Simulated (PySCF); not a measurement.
C2H5GeN2P.
SMILES with atom numbers: `[N:1]#[C:2]/[CH:3]=[N:4]\[GeH2:5][PH2:6]` (hydrogens: H7 on C3; H8, H9 on Ge5; H10, H11 on P6)

Structure used (PBE0-D3(BJ)/def2-SVP), in Å, numbered top down from 1:
```xyz
11
C2H5GeN2P angstrom
N      0.8767   -2.7201   -0.7377
C      1.3342   -1.7298   -0.3456
C      1.9168   -0.4743    0.1075
N      1.2892    0.5987    0.3287
Ge    -0.5569    0.8786    0.1446
P     -1.8383   -1.0095    0.6083
H      3.0140   -0.5175    0.2376
H     -0.8713    1.9516    1.1968
H     -0.7169    1.4527   -1.2749
H     -1.9402   -1.4221   -0.7526
H     -3.0299   -0.2176    0.5595
```

Jobs on this species (11 atoms, 78 electrons) with PySCF (density fitting). Hardware of each: Arm Neoverse V1, one thread, no GPU, shared host. Other jobs ran on the host; a repeat could differ by tens of per cent or more. Peak memory is the resident size of the whole Python process, interpreter and libraries included.

```
                                                                 level and settings                                                          work  basis functions  SCF cycles  wall time  peak memory
     delta-SCF UKS PBE, pcX-2 on the ionised atom, pcseg-1 elsewhere, spin-free X2C                                 ΔSCF core ionisation, 6 holes              168           ?          ?            ?
    delta-SCF UKS SCAN, pcX-1 on the ionised atom, pcseg-1 elsewhere, spin-free X2C                                 ΔSCF core ionisation, 6 holes              148         123       46 s     0.49 GiB
                                                 PBE0-D3(BJ)/def2-SVP, grid level 1  geometry optimisation from a GFN2-xTB start shaken at random              131         118    2.5 min     0.55 GiB
 delta-SCF UKS SCAN, pcX-2 on the ionised atom, pcseg-1 elsewhere, non-relativistic                                 ΔSCF core ionisation, 6 holes              168         124       56 s     0.55 GiB
    delta-SCF UKS PBE0, pcX-2 on the ionised atom, pcseg-1 elsewhere, spin-free X2C                                 ΔSCF core ionisation, 6 holes              168         101       91 s     0.82 GiB
    delta-SCF UKS SCAN, pcX-2 on the ionised atom, pcseg-1 elsewhere, spin-free X2C                                 ΔSCF core ionisation, 6 holes              168         126       61 s     0.56 GiB
   delta-SCF UKS B3LYP, pcX-2 on the ionised atom, pcseg-1 elsewhere, spin-free X2C                                 ΔSCF core ionisation, 6 holes              168         104       98 s     0.74 GiB
delta-SCF UKS SCAN, def2-TZVP on the ionised atom, pcseg-1 elsewhere, spin-free X2C                                 ΔSCF core ionisation, 6 holes              145         125       52 s     0.44 GiB
```

Fill in the missing figures.

- delta-SCF UKS PBE, pcX-2 on the ionised atom, pcseg-1 elsewhere, spin-free X2C; ΔSCF core ionisation, 6 holes: 40 s, 0.58 GiB, 117 SCF cycles

What do all jobs in the table cost together?

About 9.9 min; the longest takes about 25 % of that, and about 3.8 times as long as the shortest.
